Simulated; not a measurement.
Reactions of C$_{2}$H$_{5}$ClF$_{2}$Si (`C[SiH](F)C(F)Cl`).

Isolated molecules relaxed with PBE0-D4/def2-TZVP; ΔE leaves out vibrations. CBS: MP2 limit from def2 TZ/QZ plus the TZ coupled-cluster correction, frozen cores. This one scheme is used for every species, atoms too. Functionals use def2-TZVPP. Open shells (•) are unrestricted, without spin–orbit coupling. Spin–orbit coupling would lower the free atoms: a little for C, Cl, F, Si. One conformer a species, not always the lowest.

```
                                                     reaction  MP2/CBS(def2) (kJ/mol)  HF/CBS(def2) (kJ/mol)  r2SCAN-D4 (kJ/mol)  PBE-D4 (kJ/mol)
        `C[Si@H](F)[C@@H](F)Cl` + PH₃ → `C[SiH](F)P` + `FCCl`                     -35                    -35                 -34              -37
                    `C[Si@H](F)[C@@H](F)Cl` → `FC[SiH](F)CCl`                      26                     17                  31               29
      `C[Si@H](F)[C@@H](F)Cl` + `BO` → `BO[SiH](C)F` + `FCCl`                    -124                   -153                -119             -105
     `C[Si@H](F)[C@@H](F)Cl` → 2 C• + Cl• + 2 F• + 5 H• + Si•                    4171                   2997                4088             4151
`C[Si@H](F)[C@@H](F)Cl` + `N=C=O` → `C[SiH](F)N=C=O` + `FCCl`                    -127                   -152                -119             -109
```

Task: Give the CCSD(T)/CBS values in the same order. (Best estimate.)

Result: Computed: -33, 24, -123, 4076, -122 kJ/mol.

Largest T1 diagnostic: 0.018, for `N=C=O`.

Wall-clock times of runs on species here (4 to 11 atoms): PBE-D4/def2-TZVPP single point (9 runs), 0.7 to 3.8 s each; r2SCAN-D4/def2-TZVPP single point (9 runs), 1.4 to 7 s each; PBE0-D4/def2-TZVP vibrational analysis (7 runs), 8.5 s to 2.9 min each; CCSD(T)/def2-TZVPP single point (9 runs), 1 s to 3.3 min each. They ran on 2 to 4 threads of various Arm Neoverse and Intel Xeon processors (where recorded). Some hosts were shared with other jobs. The program was a development build.
